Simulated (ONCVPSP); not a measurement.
## Before and after: ONCV potential for Po (Z = 84)

* Element: Po (Z = 84)
* Generator: ONCVPSP 4.0.1
* Type: optimised norm-conserving Vanderbilt (ONCV)
* Functional: PBE
* Relativity: scalar-relativistic
* Frozen core: [Xe] 4f14
* Valence charge: 16
* Reference configuration: 5d10 6s2 6p3 (charge +1)
* Partial waves: 6s: rc 1.85 bohr, ncon 4, nbas 8, qcut 3.4 1/bohr, 1 projector; 6p: rc 2.00 bohr, ncon 4, nbas 7, qcut 3.5 1/bohr, 1 projector; 5d: rc 1.80 bohr, ncon 4, nbas 9, qcut 8.8 1/bohr, 2 projectors, debl 1.6 Ha
* Local potential: polynomial inside 1.30 bohr (lpopt 5, dvloc0 3 Ha)
* Core correction: Teter function, fcfact 2, rcfact 1.5

Change: s: qcut 2.6; p: qcut 2.7; d: qcut 6.7.

Cutoffs: the cutoffs (Ha) at which the residual kinetic energy of the hardest occupied pseudo-wave falls to 1 and 0.1 mHa per electron; they do not see the model core or the augmentation charge, which bear on the density cutoff. Errors are all-electron minus pseudo energies relative to the spin-unpolarised reference configuration.

Predict the effect on cutoff, ghosts and configuration errors.

The potential gets harder (27 Ha and 46 Ha → 44 Ha and 63 Ha); both files keep a bound ghost (p, s); of the 3 tests that both files solve, the error grows in 1 and shrinks in 1 by more than 15 % and 0.3 meV (median size 11.1 → 11.9 meV).

```csv
quantity,base,changed
"cutoff, loose",27 Ha,44 Ha
"cutoff, tight",46 Ha,63 Ha
loose cutoff by channel,"s 22 Ha, p 6.8 Ha, d 27 Ha","s 44 Ha, p 12 Ha, d 22 Ha"
bound ghosts,"s, p","s, p"
GHOST(+) flags under 300 eV,none,none
tests with a reliable result,3 of 4,3 of 4
"error for 5d10 6s2 6p4, meV [ΔE -9.21 eV]",+0.9,+0.1
"error for 5d10 6s2 6p2, meV [ΔE 17.00 eV]",-11,-12
"error for 5d10 6s0 6p6, meV [ΔE 14.02 eV]",-38,-48
s: phases at 1.88 bohr within 0.05 rad from the reference energy up to (Ha; the scan ends near 5),1.5,1.5
p: phases at 2.03 bohr within 0.05 rad from the reference energy up to (Ha; the scan ends near 5),3.1,3.2
d: phases at 1.83 bohr within 0.05 rad from the reference energy up to (Ha; the scan ends near 5),to the end of the scan,to the end of the scan
"rms error of d²Exc/dni dnj with the model core, mHa",1.40,1.43
```

 A true bound ghost makes a file unfit for plane-wave use even where its test errors are small: the radial tests pick states by their node count and pass the ghost by.

The phases are scanned on a grid, which can step over a narrow ghost, so a range of agreement may be shorter than given.

Run times: of two timed runs behind this, the shorter needed 4.4 s of wall time and the longer 4.7 s, on one thread (processor not recorded).
